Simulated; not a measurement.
CH$_{5}$BO$_{2}$, closed shell: a saddle search.

in.yaml

```yaml
crystal:
  periodic: [false, false, false]
  atoms:
    - {symbol: B, position_ang: [-0.696600, -0.063300, 0.270600]}
    - {symbol: O, position_ang: [-0.322100, 1.518900, 0.036400]}
    - {symbol: O, position_ang: [0.030000, -0.699300, 1.239700]}
    - {symbol: C, position_ang: [0.752300, -0.762400, -0.004300]}
    - {symbol: H, position_ang: [0.398900, 0.609100, -0.463400]}
    - {symbol: H, position_ang: [-1.748400, -0.351000, -0.153500]}
    - {symbol: H, position_ang: [-0.921000, 1.899800, -0.607300]}
    - {symbol: H, position_ang: [0.736200, -1.747900, -0.464100]}
    - {symbol: H, position_ang: [1.770600, -0.404000, 0.145800]}
basis:
  gaussian: {orbitals: def2-SVP}
hamiltonian: {xc: pbe0, dispersion: d4}
saddle:
  max_steps: 30
  mode_guess:
    - [0.0000, -0.0000, -0.0000]
    - [0.0000, -0.0000, -0.0000]
    - [-0.0000, -0.0000, 0.0000]
    - [-0.0000, -0.0000, 0.0000]
    - [-0.0000, 0.0000, 0.0000]
    - [-0.0000, 0.0000, 0.0000]
    - [0.0000, -0.0000, -0.0000]
    - [0.0000, -0.0000, 0.0000]
    - [-0.0000, 0.0000, -0.0000]
```

Command:

```bash
dft run in.yaml --threads 2 --pin off --events-out ev --progress --plain --max-ram 4352MiB
```

The run's output:

```
Error: invalid value for `saddle.mode_guess`: has no component on a free degree of freedom — its frozen components are dropped, and so is its uniform translation along each direction along which no atom is frozen; give the guess a component on an atom that moves relative to the others, or omit it for a random start direction
```

The run took about 0.05 s on 2 CPU threads of an Intel Xeon Platinum 8259CL (shared host).


The program refused the input. The guess of the mode is all zeros.